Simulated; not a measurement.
**Abstraction of F: C2H2F2Si + Ge(CH3)F2 → C2H2FSi + Ge(CH3)F3**

Species: C2H2F2Si `C#C[SiH](F)F`, singlet; Ge(CH3)F2, doublet; C2H2FSi `C#C[SiH]F`, doublet; Ge(CH3)F3, singlet. A radical takes F: the energy is the difference in strength between the Si–F bond broken and the Ge–F bond made.

Shapes, held fixed at every level: PBE0-D4/def2-TZVP. Programs: an electronic-structure code. The zero-point and thermal change to 298 K, harmonic and unscaled (PBE0-D4/def2-TZVP), is -2.2 kJ/mol.

Estimate ΔH(298 K) of this reaction.

The highest level, CCSD(T)/def2-TZVPP, gives ΔH(298 K) = +105.1 kJ/mol; the levels span +85.0 to +115.6. The column of differences is taken from that level and isn't an error. No measured value is set beside it here. Spin contamination: C2H2FSi (⟨S²⟩ up to 0.82). Open shells run unrestricted. Relativity is left out for Ge. Outer-core shells of Ge are correlated, in sets that cover them unevenly. Core time is wall time times threads, on shared x86 and Arm servers, and rough.

```
                level                   kind  ΔH(298 K) (kJ/mol)  less CCSD(T)/def2-TZVPP core time (sum over the molecules)
        HF/def2-TZVPP           Hartree–Fock              +104.5                     -0.6                                  –
 r2SCAN-D4/def2-TZVPP               meta-GGA              +106.4                     +1.3                               56 s
  BHLYP-D4/def2-TZVPP          global hybrid              +115.6                    +10.5                               38 s
   PBE0-D4/def2-TZVPP          global hybrid              +105.6                     +0.5                               35 s
r2SCAN0-D4/def2-TZVPP          global hybrid              +106.5                     +1.4                               62 s
    B2PLYP/def2-TZVPP          double hybrid              +113.6                     +8.5                               57 s
     CCSD(T)/def2-SVP  coupled cluster or CI               +85.0                    -20.1                               78 s
   CCSD(T)/def2-TZVPP  coupled cluster or CI              +105.1                      0.0                             11 min
```

Run times: 32 timed runs behind this (inputs of 6 to 8 atoms) took 0.9 s to 3.1 min of wall time each (median 8 s), on 2 to 4 threads of AMD EPYC 7R13 or AMD EPYC 9R45 (where recorded), plus one NVIDIA H100 GPU for one of the runs. Of these: PBE0-D4/def2-TZVPP single point (4 runs), 0.95 to 6.5 s each on 2 to 4 threads; CCSD(T)/def2-SVP single point (4 runs), 1.9 to 24 s each on 2 to 4 threads; r2SCAN0-D4/def2-TZVPP single point (4 runs), 1.4 to 13 s each on 2 to 4 threads; PBE0-D4/def2-TZVP vibrational analysis (4 runs), 41 s to 2.3 min each on 2 to 4 threads. This isn't a like-for-like benchmark. Some hosts and some GPUs were shared with other jobs. The program was a development build.
